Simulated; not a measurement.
Computed with an electronic-structure code on PBE0-D4/def2-TZVP structures; ΔE is electronic, products minus reactants. CBS: MP2 limit from def2 TZ/QZ plus the TZ coupled-cluster correction, frozen cores. This one scheme is used for every species. DFT in def2-TZVPP. B3LYP here is the variant with VWN-RPA as its local correlation; programs differ in this. HSE06 is defined as in plane-wave codes. One conformer a species, not always the lowest.

Consider the substitution at a C–Si bond: `CC(C)[Si]Cl` + `NB(O)F` → `CC(C)OB(N)F` + `[SiH]Cl`.

| level | ΔE (kcal/mol) | difference from CCSD(T)/CBS |
| --- | --- | --- |
| LDA (SPW92) | 14.5 | 0.0 |
| revPBE-D4 | 16.0 | 1.5 |
| B97M-V | 12.4 | -2.1 |
| B3LYP-D4 | 13.3 | -1.2 |
| r2SCAN0-D4 | 14.3 | -0.2 |
| CAM-B3LYP-D4 | 11.8 | -2.7 |
| B2PLYP | 13.0 | -1.5 |
| PBE-QIDH | 15.0 | 0.5 |
| PBE0 | 14.2 | -0.3 |
| r2SCANh | 14.1 | -0.4 |
| HSE06 | 14.2 | -0.3 |
| BHLYP | 10.8 | -3.7 |
| CCSD(T)/def2-SVP | 9.4 | -5.1 |
| MP2/def2-TZVPP | 16.4 | 1.9 |
| SCS-MP2/def2-QZVPP | 14.5 | 0.0 |
| CCSD/CBS(def2) | 13.7 | -0.8 |
| CCSD(T)/CBS | 14.5 | 0 |

Largest T1 diagnostic among the species: 0.013.

At CCSD(T), def2-SVP lies −5.1 kcal/mol from the extrapolated value and def2-TZVPP −1.1 kcal/mol. Leaving LDA and LC-ωPBE aside and taking each functional with its dispersion term where it has one, the values spread over 4.2 kcal/mol, from CAM-B3LYP-D4 to revPBE-D4. In def2-TZVPP, CCSD(T) changes the Hartree–Fock value by +5.3 kcal/mol (the triples alone add +0.8 kcal/mol) and MP2 changes it by +8.3 kcal/mol.

CCSD(T)/CBS has its own doubt, a few kJ/mol and more with outer-core shells, so smaller differences from it don't rank the levels.

Wall times of runs on species here (3 to 16 atoms): revPBE-D4/def2-TZVPP single point (4 runs), 0.77 to 2.9 s each on 2 to 4 threads, plus one NVIDIA H100 GPU for one of the runs; PBE0-D4/def2-TZVP vibrational analysis (4 runs), 11 s to 3.3 min each on 2 to 4 threads, plus one NVIDIA H100 GPU for one of the runs. They ran on AMD EPYC 7R13 or Arm Neoverse V1 (where recorded). Some hosts and some GPUs were shared, and the program was a development build.
